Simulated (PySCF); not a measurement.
Caution: the highest occupied level lies above zero, a sign of PBE's self-interaction error in this anion; the finite basis keeps the electron confined, so the value depends on the basis.

Cartesian coordinates (Å):
SMILES: c1c([BH-])cccc1
```xyz
13

B      2.6647    -0.2498     0.0016
C      1.1490    -0.1632    -0.0057
C      0.2770    -1.3075    -0.1462
C     -1.1146    -1.2063    -0.1501
C     -1.7584     0.0490    -0.0142
C     -0.9425     1.1994     0.1262
C      0.4492     1.0978     0.1304
H      3.4715     0.6661     0.1152
H      0.7460    -2.2998    -0.2542
H     -1.7230    -2.1204    -0.2612
H     -2.8563     0.1282    -0.0175
H     -1.4143     2.1917     0.2340
H      1.0518     2.0149     0.2419
```
Charge -1, spin multiplicity 3.

Task: Estimate the total energy and highest occupied spin orbital that PBE-D3(BJ)/def2-TZVPD // PBE-D3(BJ)/def2-SVPD (PySCF) returns for this input.

Result: 
```
Quantity                            Result
-----------------------------  -----------
total energy                   -6987.54 eV
highest occupied spin orbital      1.53 eV
```
